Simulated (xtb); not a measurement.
BeCl$_{2}$, charge +2, singlet, geometry from GFN2-xTB of the parent state (such geometries of metal compounds can be far from the true shape) (a state made from the parent by changing its charge). The run spreads the two highest electrons evenly over a degenerate pair of orbitals, with no gap, so this is no true closed-shell singlet; by Hund's rule a triplet should lie lower.

Input for xtb:
```
$ xtb mol.xyz --gfn 0 --chrg 2 --uhf 0 --json

# file mol.xyz
3

Be     0.00000000     0.00000000     0.00000000
Cl    -0.00000000    -0.00000000    -1.79157820
Cl     0.00000000     0.00000000     1.79157820
```

What does this run give for the partial charges in atom order, total energy?


partial charges in atom order: Be1 0.77, Cl2 0.62, Cl3 0.62
total energy: -5.246040 Ha
